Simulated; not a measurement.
Born–Oppenheimer molecular dynamics of CH$_{7}$BFNOSi (13 atoms, charge 0, multiplicity 1). It goes on from the last frame of an earlier run, with new velocities.

Theory: RKS PBE-D4/STO-3G.

```json
{
  "ensemble": "NVT, Nosé–Hoover chain",
  "time step": "0.5 fs",
  "steps asked": "266",
  "set temperature": "500 K",
  "thermostat": "time constant 20 fs, chain length 1",
  "seed": "995355"
}
```

First frame:

```xyz
13
Properties=species:S:1:pos:R:3
C 0.475 -2.821 0.456
B 0.531 -1.263 0.808
O -0.392 -0.470 0.211
Si -0.510 1.231 0.465
N 1.065 1.957 0.194
F -1.453 1.693 -0.790
H 1.335 -3.341 0.955
H -0.443 -3.288 0.891
H 0.553 -2.997 -0.634
H 1.236 -0.730 1.598
H -0.972 1.399 1.845
H 1.767 2.158 0.911
H 1.264 2.388 -0.709
```

(1) How far do the bonds stretch over the last three quarters of this one trajectory? (Pairs bonded in most of those frames.)

Results:

(1) 
| bond | mean (Å) | spread (Å) | shortest | longest |
| --- | --- | --- | --- | --- |
| C1–B2 | 1.595 | 0.025 | 1.54 | 1.64 |
| C1–H7 | 1.114 | 0.036 | 1.04 | 1.18 |
| C1–H8 | 1.111 | 0.030 | 1.05 | 1.18 |
| C1–H9 | 1.113 | 0.038 | 1.05 | 1.18 |
| B2–O3 | 1.354 | 0.038 | 1.29 | 1.42 |
| B2–H10 | 1.192 | 0.019 | 1.16 | 1.23 |
| O3–Si4 | 1.755 | 0.051 | 1.67 | 1.84 |
| Si4–N5 | 1.751 | 0.073 | 1.68 | 1.94 |
| Si4–F6 | 1.656 | 0.055 | 1.56 | 1.75 |
| Si4–H11 | 1.467 | 0.034 | 1.41 | 1.52 |
| N5–H12 | 1.051 | 0.033 | 0.99 | 1.11 |
| N5–H13 | 1.052 | 0.038 | 0.99 | 1.13 |

Mean temperature of the second half: 485 K. The conserved energy stayed within 0.48 meV per atom of its start (net change 0.11 meV per atom), so the integration is sound. A run of 0.13 ps of so small a system gives no equilibrium averages. Limits of this set-up: minimal basis.

Time of the run: 6.9 min on 1 thread of Intel(R) Xeon(R) 6975P-C (Granite Rapids) (shared host), peak memory 0.11 GiB.
